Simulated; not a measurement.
`C#[C][Hf]([OH])([F])[F]` from Hartree–Fock to CCSD(T)

```xyz
8

C    -1.676   -1.370   -1.290
C    -0.961   -0.604   -0.678
Hf    0.293    0.810    0.419
O     1.900   -0.074    0.908
F    -0.648    1.399    1.965
F     0.661    2.305   -0.699
H    -2.305   -2.043   -1.828
H     2.736   -0.422    1.201
```

The species carries charge 0 and has multiplicity 1. Correlated methods include outer-core shells of Hf, which these sets cover unevenly. Hf takes the def2 core potential. The geometry is a stationary point of PBE0-D4/def2-TZVP. It is one conformer, not always the lowest. Frozen core, restricted reference, the Gaussian-basis code of the program.

```csv
basis,HF (Eh),MP2 corr.,CCSD corr.,(T),CCSD(T) total
def2-SVP,-398.02969,-1.02934,-1.04034,-0.03137,-399.10140
def2-TZVPP,-398.48767,-1.35574,-1.35465,-0.05492,-399.89724
def2-QZVPP,-398.50413,-1.49187,–,–,–
```

Wall-clock times of runs on this molecule (8 atoms): PBE0-D4/def2-SVP single point, 1.1 s; CCSD(T)/def2-TZVPP single point, 4.4 min. They ran on 4 threads of Arm Neoverse V2. The hosts were shared, so the times are rough. The program was a development build.
